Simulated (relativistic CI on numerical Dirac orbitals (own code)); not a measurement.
# One change at a time: Es60+

Base calculation: Dirac-Coulomb-Breit CI, separate exchange-only KLI orbitals for each configuration, model QED (radiative potential, 1s self-energy scaled to tabulated hydrogen-like ionisation energies), unscaled Slater integrals.

Configuration list (outside the closed core [Ar] 3d10): 4s²4p⁶4d³, 4s²4p⁶4d²4f, 4s²4p⁵4d⁴, 4s²4p⁵4d³4f, 4s4p⁶4d⁴, 4s4p⁶4d³4f, 4s²4p⁶4d4f5s, 4s²4p⁶4d²5s, 4s²4p⁶4d²5p, 4s²4p⁵4d³5s, 4p⁶4d⁴4f, 4s²4p⁶4d²5f, 4s4p⁶4d²4f5s, 4s²4p⁶4d5s5p, 4s²4p⁶4d²6s, 4s²4p⁶4d²6p, 4s²4p⁶4d²6f, 4s²4p⁶4d²7p, 4s²4p⁶4d4f², 4s²4p⁶4f³, 4s²4p⁵4d4f³, 4s4p⁶4d4f³, 4s²4p⁶4f²5s, 4p⁶4d⁵, 4p⁵4d⁶, 4p⁵4d⁵4f, 4s²4p⁶4d5s², 4s²4p⁶4f5s², 4s²4p⁵4d4f5s², 4s4p⁶4d4f5s². Double excitations out of closed p, d and f shells are left out; levels of such configurations are missing from the list, as are those of other unlisted configurations, and high levels can miss mixing partners. These lack a partner that the ground configuration has and come out too high: 4s²4p⁶4d²5p, 4s²4p⁵4d³5s, 4s²4p⁶4d²5f, 4s²4p⁶4d²6s, 4s²4p⁶4d²6p.

The lowest level and the first level of each name with at least 55 % of one term (blank where a level has no safe partner in the second run):

```tsv
Level	Base (eV)	Shift (eV)
4s²4p⁶4d³ ²D3/2	0.000	0.000
4s²4p⁶4d³ ⁴F5/2	80.155	+1.497
4s²4p⁶4d³ ⁴P1/2	87.012	+1.465
4s²4p⁶4d³ ⁴F7/2	165.734	+3.027
4s²4p⁶4d³ ²P1/2	173.754	+2.874
4s²4p⁶4d³ ²H11/2	174.794	+3.508
4s²4p⁶4d³ ²F7/2	179.991	+3.151
4s²4p⁶4d²4f ⁴I°9/2	383.535	+2.827
```

At this charge energies of transitions that change n are usually good to better than 1 %, and those within a shell (Δn = 0) to a few per cent.

Q: One thing was changed in a second run, which moved the levels as shown. Which?
A. configuration mixing switched off
B. QED terms removed
C. only the first configuration
D. Breit term removed

A: D. Breit term removed. The Breit term mainly narrows fine-structure intervals, so removing it widens them.

LS names give the leading component of a level, which can be under half, so a name can repeat, a term be missing and a line seem to break the LS rules.

Cost: of two timed runs behind this, the shorter took 15 s of wall time and the longer 16 s, on one thread of Arm Neoverse V1. The hosts were shared, so the times are rough.
